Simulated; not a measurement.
Reaction (redistribution): `N[SiH2][O][GeH3]` + `[CH3][Ga]([F])[SiH3]` → `N[SiH2][Ga]([F])[SiH3]` + `C[O][GeH3]`

Gas-phase electronic energies from the program, PBE0-D4/def2-TZVP geometries. CCSD(T)/CBS is the MP2 limit (def2-TZVPP, def2-QZVPP) plus CCSD(T) − MP2 in def2-TZVPP, frozen cores. DFT in def2-TZVPP. B3LYP here is the variant with VWN-RPA as its local correlation; programs differ in this. For Ga, Ge outer-core shells are correlated without core-valence functions, which leaves a few kJ/mol of doubt a bond. Scalar relativity is left out up to krypton. One conformer a species, not always the lowest.

```json
{"level": "r2SCAN-D4", "ΔE (kcal/mol)": "48.8"}
{"level": "PBE0-D4", "ΔE (kcal/mol)": "46.1"}
{"level": "B3LYP-D4", "ΔE (kcal/mol)": "47.6"}
{"level": "ωB97M-V", "ΔE (kcal/mol)": "50.4"}
{"level": "PBE", "ΔE (kcal/mol)": "43.3"}
{"level": "HF/def2-TZVPP", "ΔE (kcal/mol)": "52.7"}
{"level": "CCSD(T)/def2-TZVPP", "ΔE (kcal/mol)": "50.9"}
{"level": "CCSD/CBS(def2)", "ΔE (kcal/mol)": "51.8"}
```

**Question.** What does CCSD(T)/CBS give? (Best estimate.)

**Answer.** The calculation gave: +51.3 kcal/mol. The listed levels differ from it by -2.5, -5.2, -3.7, -0.9, -8.0, 1.4, -0.4, 0.5 kcal/mol.

Largest T1 diagnostic among the species: 0.014.

From PBE to PBE0 (25 % exact exchange), in def2-TZVPP and without D4, ΔE moves by +2.9 kcal/mol.

CCSD(T)/CBS has its own doubt, a few kJ/mol and more with outer-core shells, so smaller differences from it don't rank the levels.

Wall times of runs on species here (9 to 12 atoms): PBE0-D4/def2-TZVPP single point (4 runs), 1.7 to 9 s each on 2 to 4 threads, plus one NVIDIA H100 GPU for one of the runs; PBE0-D4/def2-TZVP vibrational analysis (2 runs), 64 s to 2.2 min each on 2 to 4 threads. They ran on AMD EPYC 7R13 or Arm Neoverse V2 (where recorded). Some hosts and some GPUs were shared, and the program was a development build.
